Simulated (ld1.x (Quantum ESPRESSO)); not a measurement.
# Pseudopotential generation for Ga (Z = 31): ultrasoft, PBE, scalar-relativistic.

The input file (ld1.x (Quantum ESPRESSO) 7.5):

```
&input
   title='Ga', zed=31., rel=1, dft='PBE', iswitch=3,
   config='[Ar] 3d10 4s1.5 4p0',
   nld=3, rlderiv=1.40, eminld=-14.0, emaxld=5.0, deld=0.04
 /
 &inputp
   pseudotype=3, tm=.true., lloc=-1, rcloc=0.90,
   nlcc=.false.,
   which_augfun='PSQ', rmatch_augfun=0.65,
   file_pseudopw='Ga.UPF', file_wfcaegen='ae.wfc', file_wfcncgen='nc.wfc', file_beta='beta', file_chi='chi', file_wfcusgen='us.wfc'
 /
6
3S  1  0   2.00   0.00  0.85  1.05  0.0
4S  2  0   1.50   0.00  0.85  1.05  0.0
3P  2  1   6.00   0.00  0.95  1.30  0.0
4P  3  1   0.00   0.00  0.95  1.30  0.0
3D  3  2  10.00   0.00  0.55  0.65  0.0
3D  3  2   0.00  -1.50  0.55  0.65  0.0
 &test
   configts(1)='3s2 3p6 3d10 4s1.5 4p0'
 /
```

Command:

```bash
ld1.x < Ga.in > Ga.out
```

Output (shortened: banner, matrices, multipoles, cross overlaps and the repeated all-electron block are left out):

```
[... start of the log left out ...]
     Encl =   -9336.539134 Ry,   -4668.269567 Ha, -127030.086291 eV
     Eh   =    1647.149037 Ry,     823.574518 Ha,   22410.604324 eV
     Exc  =    -150.302257 Ry,     -75.151129 Ha,   -2044.966390 eV

     normalization and overlap integrals

     s(1S/1S) =  1.000000  <r> =   0.0486  <r2> =    0.0032  r(max) =   0.0319
     s(2S/2S) =  1.000000  <r> =   0.2178  <r2> =    0.0560  r(max) =   0.1833
     s(2P/2P) =  1.000000  <r> =   0.1907  <r2> =    0.0446  r(max) =   0.1464
     s(3S/3S) =  1.000000  <r> =   0.6519  <r2> =    0.4908  r(max) =   0.5647
     s(3P/3P) =  1.000000  <r> =   0.6792  <r2> =    0.5441  r(max) =   0.5647
     s(3D/3D) =  1.000000  <r> =   0.8030  <r2> =    0.8386  r(max) =   0.5305
     s(4S/4S) =  1.000000  <r> =   2.1423  <r2> =    5.2490  r(max) =   1.8058
     s(4P/4P) =  1.000000  <r> =   2.6657  <r2> =    8.1910  r(max) =   2.2056

     ------------------------ End of All-electron run ------------------------

     --------------------- Generating US pseudopotential ---------------------

      Generating local potential from pseudized AE potential:
      Matching radius rcloc =   0.9000

      Local pseudo, rcloc= 0.897 Estimated cut-off energy=    30.22 Ry
      Wfc-us  3S rcutus= 1.042  Estimated cut-off energy=    49.46 Ry
      Wfc-us  4S rcutus= 1.042  Estimated cut-off energy=   100.33 Ry
      Wfc-us  3P rcutus= 1.305  Estimated cut-off energy=    50.72 Ry
      Wfc-us  4P rcutus= 1.305  Estimated cut-off energy=    96.53 Ry
      Wfc-us  3D rcutus= 0.648  Estimated cut-off energy=   267.54 Ry
      Wfc-us  3D rcutus= 0.648  Estimated cut-off energy=   270.14 Ry

 %%%%%%%%%%%%%%%%%%%%%%%%%%%%%%%%%%%%%%%%%%%%%%%%%%%%%%%%%%%%%%%%%%%%%%%%%%%%%%
     Error in routine find_q (1):
     problem finding q
 %%%%%%%%%%%%%%%%%%%%%%%%%%%%%%%%%%%%%%%%%%%%%%%%%%%%%%%%%%%%%%%%%%%%%%%%%%%%%%

     stopping ...
```

The run stopped because no Bessel wave vectors were found that match the logarithmic derivative at the chosen radius.

The run took about 0.14 s on one core of a shared server CPU.
